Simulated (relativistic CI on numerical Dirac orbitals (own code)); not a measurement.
## What each ingredient does to the levels of Fr¹⁶⁺

Base calculation: Dirac-Coulomb-Breit CI, KLI orbitals optimised for each configuration, QED by a radiative potential, unscaled Slater integrals.

Configuration list (outside the closed core [Kr] 4d10 4f14): 5s²5p⁶5d³, 5s²5p⁶5d²5f, 5s²5p⁵5d⁴, 5s²5p⁶5d²6s, 5s²5p⁶5d²5g, 5s²5p⁶5d²6p, 5s5p⁶5d⁴, 5s²5p⁶5d5f6s, 5s²5p⁶5d6s6p, 5s²5p⁶5d²6d, 5s²5p⁶5d5f², 5s²5p⁶5f³, 5s²5p⁶5f²6s, 5s²5p⁶5f²5g, 5s²5p⁶5f²6p, 5s²5p⁶5d6s², 5s²5p⁶5f6s², 5s²5p⁶5g6s², 5s²5p⁶6s²6p, 5s²5p⁶5d5f6p, 5s²5p⁶5f6s6p, 5s²5p⁶5f5g6p, 5s²5p⁶5f6p², 5s²5p⁶5d5g², 5s²5p⁶5f5g², 5s²5p⁶5g²6s, 5s²5p⁶5g³, 5s²5p⁶5g²6p, 5s²5p⁶5d6p², 5s²5p⁶6s6p², 5s²5p⁶5g6p², 5s²5p⁶6p³. Double excitations out of closed p, d and f shells are left out; levels of such configurations are missing from the list, as are those of other unlisted configurations, and high levels can miss mixing partners. These lack a partner that the ground configuration has and come out too high: 5s²5p⁶5d²6d.

Variants: (1) configuration mixing switched off; (2) Breit term removed. Shifts of the energy above 5s²5p⁶5d³ ⁴F3/2, in cm⁻¹, for the lowest level and the first level of each name with at least 55 % of one term (blank where a level changes its place among those of its configuration and J or its character, or is not in the variant):

```
            Level    Base   Δ(1)   Δ(2)
  5s²5p⁶5d³ ⁴F3/2       0      0      0
  5s²5p⁶5d³ ⁴F5/2   39744   -898   +956
  5s²5p⁶5d³ ⁴P1/2   57505  +1349   +952
  5s²5p⁶5d³ ⁴P5/2   86517  +1867  +1242
  5s²5p⁶5d³ ²P1/2  111661  +1634  +1943
 5s²5p⁶5d³ ²H11/2  118843  -1242  +2091
  5s²5p⁶5d³ ²D5/2  119018  +2263  +1790
  5s²5p⁶5d³ ²F7/2  131349  +1710  +1996
5s²5p⁶5d²6s ⁴F3/2  655888  -1202   +181
5s²5p⁶5d²6s ⁴P1/2  690097  +1334   +218
5s²5p⁶5d²6s ⁴F7/2  705583  -1054  +1214
5s²5p⁶5d²6s ⁴P3/2  722721    +72  +1144
5s²5p⁶5d²6s ²G7/2  732572   -169  +1281
5s²5p⁶5d²6s ²P1/2  735215  +1607  +1123
```

At this charge energies of transitions that change n are usually good to better than 1 %, and those within a shell (Δn = 0) to a few per cent. Terms inside the open d or f shell come out 10 to 20 % too wide with unscaled integrals.

Ionisation energy from the two ground configurations alone: base 348.595 eV; Breit term removed 348.793 eV. The NIST ASD value (theoretical) is 349 eV.

LS names give the leading component of a level, which can be under half, so a name can repeat, a term be missing and a line seem to break the LS rules.

Time and hardware: 3 timed runs behind this needed 3 to 3.4 s of wall time each, on one thread of Arm Neoverse V2. The hosts were shared with other jobs, which can slow a run.
